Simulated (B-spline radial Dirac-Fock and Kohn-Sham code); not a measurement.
# Form factor and incoherent scattering function of Pd⁵⁺

System: palladium as Pd⁵⁺, configuration [Kr] 4d5, inside a Watson sphere of charge -5 and radius 2.2 Å (a model of the Madelung potential; inside it an electron's potential energy is raised by 32.7 eV).

Input of the calculation (task.json; shells as n, l, electrons):

```json
{"items": [{
  "Z": 46,
  "q": 5,
  "cfg": [[1, 0, 2], [2, 0, 2], [2, 1, 6], [3, 0, 2], [3, 1, 6], [3, 2, 10], [4, 0, 2], [4, 1, 6], [4, 2, 5]],
  "A": 106,
  "rrms": 4.5318,
  "watson": [-5, 2.2],
  "do": ["scatter"],
  "s": [0.0, 0.05, 0.1, 0.15, 0.2, 0.25, 0.3, 0.35, 0.4, 0.45, 0.5, 0.6, 0.7, 0.8, 0.9, 1.0, 1.1, 1.2, 1.4, 1.6, 1.8, 2.0, 2.5, 3.0, 3.5, 4.0, 5.0, 6.0],
  "pz": [0, 0.1, 0.2, 0.3, 0.4, 0.5, 0.6, 0.8, 1.0, 1.2, 1.4, 1.6, 1.8, 2.0, 2.5, 3.0, 4.0, 5.0, 7.0, 10.0, 15.0, 20.0, 30.0, 40.0, 60.0, 100.0],
  "hv_scatter": [2000, 5000, 8047.8, 10000, 50000, 100000, 500000, 1000000]
}]}
```

Command: `python xray_run.py task.json out`

Method: Dirac-Fock densities. Computed with a radial finite-basis atomic code. f₀ is the Fourier transform of the spherical electron density, S the Waller-Hartree incoherent function, and s = sin θ/λ.

```
s (Å⁻¹)      f₀       S
      0  41.000   0.000
   0.05  40.632   0.369
    0.1  39.573   1.390
   0.15  37.947   2.854
    0.2  35.927   4.526
   0.25  33.698   6.226
    0.3  31.429   7.861
   0.35  29.248   9.404
    0.4  27.238  10.860
   0.45  25.441  12.240
    0.5  23.864  13.550
    0.6  21.301  15.946
    0.7  19.320  18.015
    0.8  17.683  19.765
    0.9  16.223  21.261
      1  14.856  22.576
    1.1  13.555  23.768
    1.2  12.330  24.866
    1.4  10.177  26.834
    1.6   8.501  28.528
    1.8   7.290  29.977
      2   6.450  31.214
    2.5   5.248  33.586
      3   4.469  35.263
    3.5   3.749  36.494
      4   3.089  37.404
      5   2.113  38.564
      6   1.576  39.219
```

f₀ starts at the number of electrons, 41, and has fallen to half at s ≈ 0.64 Å⁻¹. The sum of ⟨r²⟩ over the electrons is 20.18 bohr².
